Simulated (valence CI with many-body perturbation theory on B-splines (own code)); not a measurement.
The numbers below are computed, except where a source is named.
Md⁷⁰⁺: what each term of the Hamiltonian does

Method: relativistic CI+MBPT: three valence electrons over a frozen Dirac-Fock core [Ar] 3d10, a basis of 11 s, 11 p, 9 d, 7 f, 5 g, 2 h, 1 i functions for each j, with the one-electron correlation potential Σ1 (screened to all orders), the two-electron term Σ2, the three-electron term Σ3, Breit, model QED; selected single and double excitations, second order for the rest (own B-spline code, finite nucleus).

No measured spectrum was set against this ion. As an estimate, large intervals hold to a few tenths of a per cent, small ones and those within an open d or f shell to about a per cent.

Each rung adds one term. CI alone is the Dirac-Coulomb CI over the frozen core; QED comes last and gives the full result, which names the levels. Energies are above (4s^2 4p1/2) J=1/2 on the same rung, in eV.

Levels are named by their leading jj configuration (3d3/2^4 stands for four electrons in 3d with j = 3/2), which in mixed levels can hold well under half, so a name can repeat and another be missing. Letters in brackets count levels of one name in rising energy.

```
                     Level  CI alone     Σ1     Σ2     Σ3  Breit    QED    Full
        (4s 4p1/2^2) J=1/2     177.0  -0.24  -0.07  +0.01  +4.02  -4.30   176.4
        (4s^2 4p3/2) J=3/2     534.2  +0.65  +0.28   0.00  -5.68  +0.13   529.6
(4s 4p1/2 4p3/2) J=3/2 [a]     687.8  +0.41  +0.86  +0.03  -1.75  -4.14   683.2
    (4s 4p1/2 4p3/2) J=5/2     702.4  +0.41  +0.49  +0.02  -2.03  -4.13   697.1
(4s 4p1/2 4p3/2) J=3/2 [b]     720.5  +0.40  -0.09  +0.01  -2.03  -4.01   714.8
    (4s 4p1/2 4p3/2) J=1/2     723.6  +0.42  -0.53  +0.01  -1.75  -4.15   717.6
        (4s^2 4d3/2) J=3/2     801.3  +0.24  -0.81   0.00  -6.03  -1.24   793.4
     (4p1/2^2 4p3/2) J=3/2     896.5  +0.17  -0.29  +0.02  +1.92  -8.24   890.0
        (4s^2 4d5/2) J=5/2     903.0  +0.47  -0.55  +0.01  -7.86  -0.89   894.2
(4s 4p1/2 4d3/2) J=3/2 [a]     940.5  -0.01  +0.61  +0.04  -2.16  -5.41   933.6
    (4s 4p1/2 4d3/2) J=5/2     954.5  -0.01  +0.31  +0.03  -2.47  -5.36   947.0
    (4s 4p1/2 4d3/2) J=1/2     975.5  -0.01  -0.72  +0.01  -2.17  -5.36   967.2
(4s 4p1/2 4d3/2) J=3/2 [b]     979.7   0.00  -0.77   0.00  -2.17  -5.45   971.4
(4s 4p1/2 4d5/2) J=5/2 [a]    1058.4  +0.23  +0.03  +0.02  -3.92  -5.13  1049.6
    (4s 4p1/2 4d5/2) J=7/2    1069.9  +0.24  -0.22  +0.03  -4.31  -5.09  1060.5
(4s 4p1/2 4d5/2) J=5/2 [b]    1078.9  +0.23  -0.36   0.00  -4.03  -5.13  1069.6
    (4s 4p1/2 4d5/2) J=3/2    1081.3  +0.23  -0.63  +0.01  -3.76  -5.19  1072.0
     (4p1/2^2 4d3/2) J=3/2    1143.7  -0.25  -0.23  +0.02  +1.80  -9.63  1135.4
        (4s^2 4f5/2) J=5/2    1170.6  +0.38  -0.52  -0.03  -8.73  -1.14  1160.5
```

The middle columns are the shifts that each term adds.

**Question.** How does the ionisation energy move along the ladder, and which term matters most?

**Answer.** CI alone 5692.9, + Σ1 5695.4, + Σ2 5695.6, + Σ3 5695.5, + Breit 5684.6, + QED 5683.8 eV. The largest step is Breit, -10.9 eV. NIST lists 5680 ± 60 eV (theoretical).

Timing: the run behind this took 98 s of wall time on one thread of Arm Neoverse V2. The host was shared with other jobs, which can slow a run.
